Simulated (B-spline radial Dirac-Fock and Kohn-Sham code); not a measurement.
# Scattering functions of Lu⁺

System: the Lu⁺ ion, 1s2 2s2 2p6 3s2 3p6 3d10 4s2 4p6 4d10 4f12 5s2 5p6 5d2 6s2 (an excited configuration).

Method: Dirac-Fock orbitals of the configuration average with a finite nucleus. Computed with a radial finite-basis atomic code. f₀ is the Fourier transform of the spherical electron density, S the Waller-Hartree incoherent function, and s = sin θ/λ. The electron scattering factor follows from the Mott-Bethe formula f_e = 0.023934 Å⁻¹·(Z − f₀)/s².

```csv
s (Å⁻¹),f₀,S,f_e (Å)
0,70.000,0.000,–
0.05,68.939,1.389,19.731
0.1,66.260,4.125,11.344
0.15,62.893,6.754,8.624
0.2,59.413,9.258,6.933
0.25,55.998,11.691,5.745
0.3,52.688,13.992,4.870
0.35,49.519,16.169,4.197
0.4,46.529,18.245,3.660
0.45,43.746,20.210,3.221
0.5,41.174,22.044,2.855
0.6,36.619,25.295,2.286
0.7,32.728,28.108,1.869
0.8,29.375,30.643,1.557
0.9,26.491,32.982,1.315
1,24.037,35.157,1.124
1.1,21.981,37.192,0.970
1.2,20.281,39.107,0.843
1.4,17.734,42.615,0.650
1.6,15.945,45.678,0.515
1.8,14.538,48.270,0.417
2,13.285,50.421,0.345
2.5,10.390,54.397,0.232
3,8.022,57.196,0.167
3.5,6.426,59.338,0.126
4,5.465,61.039,0.098
5,4.430,63.541,0.064
6,3.661,65.244,0.045
```

f₀ starts at the number of electrons, 70, and has fallen to half at s ≈ 0.64 Å⁻¹. The sum of ⟨r²⟩ over the electrons is 60.39 bohr². For an ion f_e diverges as s goes to zero, because of the net charge.
